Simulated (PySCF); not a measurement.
Question: What does the PBE0-D3(BJ)/def2-SVP structure of `O([SiH3])[SiH2][SiH2]NC` look like in three dimensions?

Answer: 
Z-matrix in Å and degrees, rows numbered from 1:
```
C 
N   1  1.4451
Si  2  1.7427  1  125.42
Si  3  2.3461  2  101.52  1   152.31
O   4  1.6665  3  104.71  2   -43.51
Si  5  1.6620  4  141.61  3    13.62
H   1  1.1067  2  114.04  3    87.46
H   1  1.1030  2  110.89  3  -150.67
H   1  1.1010  2  109.63  3   -32.87
H   2  1.0154  1  113.10  3  -154.84
H   3  1.5043  2  116.71  1   -82.75
H   3  1.4972  2  106.09  1    36.31
H   4  1.4981  3  111.24  2    74.18
H   4  1.4935  3  114.43  2  -163.15
H   6  1.4941  5  111.72  4    69.13
H   6  1.4931  5  111.79  4   -54.54
H   6  1.4925  5  106.50  4  -172.94
```

Si6 (oxygen-bound silicon) is tetrahedral (angles from 106.5° to 111.8°). O5 (siloxane oxygen) is bent (angle 141.6°). N2 (silicon-bound nitrogen) has angles 125.4°, 116.8° and 113.1°, sum 355.3°, 0.17 Å off the plane of its three neighbours. Of the pairs four or more bonds apart, N2···Si6 is among the closest relative to their van der Waals radii: 3.25 Å, 89 % of the sum of Bondi's values.

Computed with PBE0-D3(BJ)/def2-SVP geometry optimisation, gas phase in PySCF.

Point group: C1 (no symmetry element, even within 0.4 Å). Stationary, but not proved a minimum. One conformer, not necessarily the lowest (C1–N2–Si3–Si4 152°, N2–Si3–Si4–O5 -44°, Si3–Si4–O5–Si6 14°).

The PBE0-D3(BJ)/def2-SVP geometry optimisation behind this (17 atoms in its input) needed 8.1 min of wall time on one thread (processor not recorded).
